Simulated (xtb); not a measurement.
xtb input (GFN1-xTB):

```bash
xtb mol.xyz --gfn 1 --sp --chrg 0 --uhf 1
```
mol.xyz:
```
3

Y      0.37535354    -0.02463110     0.35486611
Cl     1.05258520     0.39262530    -1.95052497
Cl    -1.91369039    -0.33611866     1.13642036
```

Output:

```
-----------------------------------------------------------
     |                   =====================                   |
     |                           x T B                           |
     |                   =====================                   |
     |                         S. Grimme                         |
     |          Mulliken Center for Theoretical Chemistry        |
     |                    University of Bonn                     |
      -----------------------------------------------------------

   xtb is free software: you can redistribute it and/or modify it under
   the terms of the GNU Lesser General Public License as published by
   the Free Software Foundation, either version 3 of the License, or
   (at your option) any later version.

   xtb is distributed in the hope that it will be useful,
   but WITHOUT ANY WARRANTY; without even the implied warranty of
   MERCHANTABILITY or FITNESS FOR A PARTICULAR PURPOSE.  See the
   GNU Lesser General Public License for more details.

   Cite this work as:
   * C. Bannwarth, E. Caldeweyher, S. Ehlert, A. Hansen, P. Pracht,
     J. Seibert, S. Spicher, S. Grimme, WIREs Comput. Mol. Sci., 2020, 11,
     e01493. DOI: 10.1002/wcms.1493

   for GFN2-xTB:
   * C. Bannwarth, S. Ehlert and S. Grimme., J. Chem. Theory Comput., 2019,
     15, 1652-1671. DOI: 10.1021/acs.jctc.8b01176
   for GFN1-xTB:
   * S. Grimme, C. Bannwarth, P. Shushkov, J. Chem. Theory Comput., 2017,
     13, 1989-2009. DOI: 10.1021/acs.jctc.7b00118
   for GFN0-xTB:
   * P. Pracht, E. Caldeweyher, S. Ehlert, S. Grimme, ChemRxiv, 2019, preprint.
     DOI: 10.26434/chemrxiv.8326202.v1
   for GFN-FF:
   * S. Spicher and S. Grimme, Angew. Chem. Int. Ed., 2020, 59, 15665-15673.
     DOI: 10.1002/anie.202004239

   for ALPB and GBSA implicit solvation:
   * S. Ehlert, M. Stahn, S. Spicher, S. Grimme, J. Chem. Theory Comput.,
     2021, 17, 4250-4261. DOI: 10.1021/acs.jctc.1c00471

   for ddCOSMO and CPCM-X implicit solvation:
   * M. Stahn, S. Ehlert, S. Grimme, J. Phys. Chem. A,
     2023, XX, XXXX-XXXX. DOI: 10.1021/acs.jpca.3c04382

   for DFT-D4:
   * E. Caldeweyher, C. Bannwarth and S. Grimme, J. Chem. Phys., 2017,
     147, 034112. DOI: 10.1063/1.4993215
   * E. Caldeweyher, S. Ehlert, A. Hansen, H. Neugebauer, S. Spicher,
     C. Bannwarth and S. Grimme, J. Chem. Phys., 2019, 150, 154122.
     DOI: 10.1063/1.5090222
   * E. Caldeweyher, J.-M. Mewes, S. Ehlert and S. Grimme, Phys. Chem. Chem. Phys.
     2020, 22, 8499-8512. DOI: 10.1039/D0CP00502A

   for sTDA-xTB:
   * S. Grimme and C. Bannwarth, J. Chem. Phys., 2016, 145, 054103.
     DOI: 10.1063/1.4959605

   in the mass-spec context:
   * V. Asgeirsson, C. Bauer and S. Grimme, Chem. Sci., 2017, 8, 4879.
     DOI: 10.1039/c7sc00601b
   * J. Koopman and S. Grimme, ACS Omega 2019, 4, 12, 15120-15133.
     DOI: 10.1021/acsomega.9b02011

   for metadynamics refer to:
   * S. Grimme, J. Chem. Theory Comput., 2019, 155, 2847-2862
     DOI: 10.1021/acs.jctc.9b00143

   for SPH calculations refer to:
   * S. Spicher and S. Grimme, J. Chem. Theory Comput., 2021, 17, 1701-1714
     DOI: 10.1021/acs.jctc.0c01306

   for ONIOM refer to:
   * C. Plett, A. Katbashev, S. Ehlert, S. Grimme, M. Bursch,
     Phys. Chem. Chem. Phys., 2023, 25, 17860-17868. DOI: 10.1039/D3CP02178E

   for DIPRO refer to:
   * J. Kohn, N. Gildemeister, S. Grimme, D. Fazzi, A. Hansen,
     J. Chem. Phys., 2023, just accepted.

   for PTB refer to:
   * S. Grimme, M. Mueller, A. Hansen, J. Chem. Phys., 2023, 158, 124111.
     DOI: 10.1063/5.0137838

   with help from (in alphabetical order)
   P. Atkinson, C. Bannwarth, F. Bohle, G. Brandenburg, E. Caldeweyher
   M. Checinski, S. Dohm, S. Ehlert, S. Ehrlich, I. Gerasimov, C. Hölzer
   A. Katbashev, J. Kohn, J. Koopman, C. Lavigne, S. Lehtola, F. März, M. Müller,
   F. Musil, H. Neugebauer, J. Pisarek, C. Plett, P. Pracht, F. Pultar,
   J. Seibert, P. Shushkov, S. Spicher, M. Stahn, M. Steiner, T. Strunk,
   J. Stückrath, T. Rose, and J. Unsleber

   ID    Z sym.   atoms
    1   39 Y      1
    2   17 Cl     2, 3

           -------------------------------------------------
          |                Calculation Setup                |
           -------------------------------------------------

           -------------------------------------------------
          |                 G F N 1 - x T B                 |
           -------------------------------------------------

        Reference                      10.1021/acs.jctc.7b00118
      * Hamiltonian:
        H0-scaling (s, p, d)           1.850000    2.250000    2.000000
        zeta-weighting                 0.000000
      * Dispersion:
        s8                             2.400000
        a1                             0.630000
        a2                             5.000000
        s9                             0.000000
      * Repulsion:
        kExp                           1.500000
        rExp                           1.000000
      * Coulomb:
        alpha                          2.000000
        third order                    atomic
        anisotropic                    false
      * Halogen bond correction:
        rad-scale                      1.300000
        damping                        0.440000

          ...................................................
          :                      SETUP                      :
          :.................................................:
          :  # basis functions                  30          :
          :  # atomic orbitals                  27          :
          :  # shells                            9          :
          :  # electrons                        17          :
          :  # halogen bonds                     0          :
          :  max. iterations                   250          :
          :  Hamiltonian                  GFN1-xTB          :
          :  restarted?                      false          :
          :  GBSA solvation                  false          :
          :  PC potential                    false          :
          :  electronic temp.          300.0000000     K    :
          :  accuracy                    1.0000000          :
          :  -> integral cutoff          0.2500000E+02      :
          :  -> integral neglect         0.1000000E-07      :
          :  -> SCF convergence          0.1000000E-05 Eh   :
          :  -> wf. convergence          0.2000000E-04 e    :
          :  Broyden damping             0.4000000          :
          :  net charge                          0          :
          :  unpaired electrons                  1          :
          ...................................................

 iter      E             dE          RMSdq      gap      omega  full diag
   1     -9.3193885 -0.931939E+01  0.844E+00    0.28       0.0  T
   2     -9.5220053 -0.202617E+00  0.557E+00    0.57       1.0  T
   3     -9.5614056 -0.394003E-01  0.323E+00    0.57       1.0  T
   4     -9.5598621  0.154344E-02  0.143E+00    0.48       1.0  T
   5     -9.5691649 -0.930275E-02  0.322E-01    0.54       1.0  T
   6     -9.5695995 -0.434597E-03  0.192E-02    0.54       3.0  T
   7     -9.5695988  0.615012E-06  0.147E-02    0.54       3.9  T
   8     -9.5695996 -0.757487E-06  0.169E-03    0.53      34.1  T
   9     -9.5695996 -0.664835E-08  0.786E-04    0.53      73.5  T
  10     -9.5695996 -0.213384E-08  0.806E-07    0.53   71628.9  T
  11     -9.5695996 -0.177636E-13  0.166E-07    0.53  100000.0  T

   *** convergence criteria satisfied after 11 iterations ***

         #    Occupation            Energy/Eh            Energy/eV
      -------------------------------------------------------------
         1        2.0000           -0.9395165             -25.5655
       ...           ...                  ...                  ...
         3        2.0000           -0.5478272             -14.9071
         4        2.0000           -0.4945130             -13.4564
         5        2.0000           -0.4905616             -13.3489
         6        2.0000           -0.4861869             -13.2298
         7        2.0000           -0.4801117             -13.0645
         8        2.0000           -0.4798566             -13.0576
         9        1.0000           -0.3474224              -9.4538 (HOMO)
        10        0.0000           -0.3277800              -8.9193 (LUMO)
        11        0.0000           -0.3275815              -8.9139
        12        0.0000           -0.3261076              -8.8738
        13                         -0.3199427              -8.7061
        14                         -0.2717444              -7.3945
       ...                                ...                  ...
        27                          0.3035006               8.2587
      -------------------------------------------------------------
                  HL-Gap            0.0196424 Eh            0.5345 eV
             Fermi-level           -0.3757831 Eh          -10.2256 eV

 SCC (total)                   0 d,  0 h,  0 min,  0.009 sec
 SCC setup                      ...        0 min,  0.000 sec (  1.506%)
 Dispersion                     ...        0 min,  0.000 sec (  0.617%)
 classical contributions        ...        0 min,  0.000 sec (  0.386%)
 integral evaluation            ...        0 min,  0.002 sec ( 27.017%)
 iterations                     ...        0 min,  0.003 sec ( 36.256%)
 molecular gradient             ...        0 min,  0.003 sec ( 30.480%)
 printout                       ...        0 min,  0.000 sec (  3.446%)

         :::::::::::::::::::::::::::::::::::::::::::::::::::::
         ::                     SUMMARY                     ::
         :::::::::::::::::::::::::::::::::::::::::::::::::::::
         :: total energy              -9.560255068554 Eh    ::
         :: gradient norm              0.023100308933 Eh/a0 ::
         :: HOMO-LUMO gap              0.534498146315 eV    ::
         ::.................................................::
         :: SCC energy                -9.569599611892 Eh    ::
         :: -> electrostatic           0.038336366556 Eh    ::
         :: repulsion energy           0.010468754503 Eh    ::
         :: dispersion energy         -0.001124211165 Eh    ::
         :: halogen bond corr.         0.000000000000 Eh    ::
         :: add. restraining           0.000000000000 Eh    ::
         :: total charge              -0.000000000064 e     ::
         :::::::::::::::::::::::::::::::::::::::::::::::::::::

           -------------------------------------------------
          |                Property Printout                |
           -------------------------------------------------

    * Orbital Energies and Occupations

         #    Occupation            Energy/Eh            Energy/eV
      -------------------------------------------------------------
         1        2.0000           -0.9395165             -25.5655
         2        2.0000           -0.9250891             -25.1730
         3        2.0000           -0.5478272             -14.9071
         4        2.0000           -0.4945130             -13.4564
         5        2.0000           -0.4905616             -13.3489
         6        2.0000           -0.4861869             -13.2298
         7        2.0000           -0.4801117             -13.0645
         8        2.0000           -0.4798566             -13.0576
         9        1.0000           -0.3474224              -9.4538 (HOMO)
        10        0.0000           -0.3277800              -8.9193 (LUMO)
        11        0.0000           -0.3275815              -8.9139
        12        0.0000           -0.3261076              -8.8738
        13                         -0.3199427              -8.7061
        14                         -0.2717444              -7.3945
        15                         -0.1232751              -3.3545
Note: The following floating-point exceptions are signalling: IEEE_DENORMAL
normal termination of xtb
        16                         -0.0485101              -1.3200
        17                         -0.0437438              -1.1903
        18                         -0.0436665              -1.1882
        19                         -0.0436371              -1.1874
        20                         -0.0435938              -1.1862
       ...                                ...                  ...
        27                          0.3035006               8.2587
      -------------------------------------------------------------
                  HL-Gap            0.0196424 Eh            0.5345 eV
             Fermi-level           -0.3757831 Eh          -10.2256 eV

  Mulliken/CM5 charges         n(s)   n(p)   n(d)
     1Y     0.65406  0.85065   1.002  0.655  0.688
     2Cl   -0.32703 -0.42532   1.829  5.500 -0.001
     3Cl   -0.32703 -0.42532   1.829  5.500 -0.001

Wiberg/Mayer (AO) data.
largest (>0.10) Wiberg bond orders for each atom

 ---------------------------------------------------------------------------
     #   Z sym  total        # sym  WBO       # sym  WBO       # sym  WBO
 ---------------------------------------------------------------------------
     1  39 Y    2.073 --     2 Cl   1.037     3 Cl   1.037
     2  17 Cl   1.140 --     1 Y    1.037     3 Cl   0.103
     3  17 Cl   1.140 --     1 Y    1.037     2 Cl   0.103
 ---------------------------------------------------------------------------

Topologies differ in total number of bonds
Writing topology from bond orders to xtbtopo.mol

 dipole moment from electron density (au)
     X       Y       Z
   1.2847  -0.0843   1.2146  total (Debye):    4.499

           -------------------------------------------------
          | TOTAL ENERGY               -9.560255068554 Eh   |
          | GRADIENT NORM               0.023100308933 Eh/α |
          | HOMO-LUMO GAP               0.534498146315 eV   |
           -------------------------------------------------

------------------------------------------------------------------------
------------------------------------------------------------------------
 total:
 SCF:
```
